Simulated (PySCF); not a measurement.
Question: Give a PBE0-D3(BJ)/def2-SVP geometry of Hf(boratabenzene)Cl3, `[Cl][Hf+]12345([Cl])([Cl])<-[bH-]6[cH]->1[cH]->2[cH]->3[cH]->4[cH]->56`. (Singlet state.)

Answer: 
```
atom  x, y, z in Å
Hf1    0.107   -0.029   -1.419
B2     0.003   -1.515    0.847
C3     1.246   -0.638    0.839
C4     1.144    0.763    0.812
C5    -0.100    1.411    0.688
C6    -1.302    0.665    0.636
C7    -1.297   -0.733    0.663
H8     0.044   -2.719    0.855
H9     2.260   -1.049    0.852
H10    2.045    1.384    0.814
H11   -0.142    2.499    0.618
H12   -2.236    1.220    0.503
H13   -2.264   -1.231    0.541
Cl14   2.298   -0.010   -2.261
Cl15  -0.926    1.808   -2.467
Cl16  -0.913   -1.863   -2.453
```

Any rigid rotation of these coordinates is as good. Atoms count from 1 in this order. Hf1 (hafnium bonded to B, 5 C and 3 Cl) has angles from 31.2° to 142.8°. The C–Hf distances run from 2.560 Å (Hf1–C5) to 2.608 Å (Hf1–C7), a spread of 0.048 Å. B2 (boron bonded to 2 C, Hf and H) has angles from 69.4° to 123.5°.

Bonds between heavy atoms (Å): Hf1–B2 2.712, Hf1–C3 2.600, Hf1–C4 2.584, Hf1–C5 2.560, Hf1–C6 2.586, Hf1–C7 2.608, Hf1–Cl14 2.347, Hf1–Cl15 2.354, Hf1–Cl16 2.340, B2–C3 1.522, B2–C7 1.528, C3–C4 1.405, C4–C5 1.408, C5–C6 1.415, C6–C7 1.399.

Method used: PBE0-D3(BJ)/def2-SVP geometry optimisation, gas phase, def2 core potentials past Kr in PySCF 2.14.0.

Point group: C1 (no symmetry element, even within 0.4 Å). Whether it is a minimum is left open (no frequencies). Torsions: Hf1–B2–C3–Hf1 0°, Hf1–B2–C7–Hf1 0°, Hf1–C3–C4–Hf1 0°, Hf1–C4–C5–Hf1 0°, Hf1–C5–C6–Hf1 0°.

The PBE0-D3(BJ)/def2-SVP geometry optimisation behind this (16 atoms in its input) needed 13 min of wall time on one thread of Arm Neoverse N1, with a peak memory of 1 GiB. The host was shared with other jobs.
